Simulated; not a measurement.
Results of a calculation; reference values are marked as such.
Ionisation ladder of mendelevium, from Md I to Md V. Each ion is in the ground configuration listed by NIST, and IE = E(next ion) - E(this ion). Level of theory: scalar-relativistic Kohn-Sham, LDA (Slater exchange, Perdew-Wang correlation), spin-polarised, spherical densities, point nucleus; open shells are filled with parallel spins first (spin-orbit coupling, left out, can overturn this in heavy ions) (a radial shooting solver on a logarithmic mesh with Libxc functionals).

species  configuration  E (hartree)  IE, Delta-SCF (eV)  <r> HOMO (bohr)  IE, NIST (eV)       kind  error (eV)
Md I     [Rn] 5f13 7s2  -35636.8157               6.876             3.76            6.6  semi-emp.      +0.296
Md II    [Rn] 5f13 7s1  -35636.5631              13.252             3.39           12.4  semi-emp.      +0.852
Md III       [Rn] 5f13  -35636.0760              27.790             1.08           24.3  semi-emp.      +3.490
Md IV        [Rn] 5f12  -35635.0548              43.696             1.04           40.0  semi-emp.      +3.696
Md V         [Rn] 5f11  -35633.4490              60.947             1.00             54     theory      +6.847

Reference values: NIST Atomic Spectra Database (exp. = measured, semi-emp. = semi-empirical, theory = theoretical value adopted there). Errors are taken from the NIST values before rounding. The ionisation energy per charge of the ion left behind rises most, in proportion, at Md III ([Rn] 5f13), from 6.626 to 9.263 eV. Against the entries that are not theoretical the mean signed error is +8.7 % and the largest +14.4 %. Open shells are spherical and high-spin; term and fine-structure splittings are not resolved. Spin-orbit splitting is averaged out at the scalar-relativistic level.

Timing: 6 timed runs behind this took 0.77 to 9.6 s of wall time each (median 0.81 s), on one thread (processor not recorded).
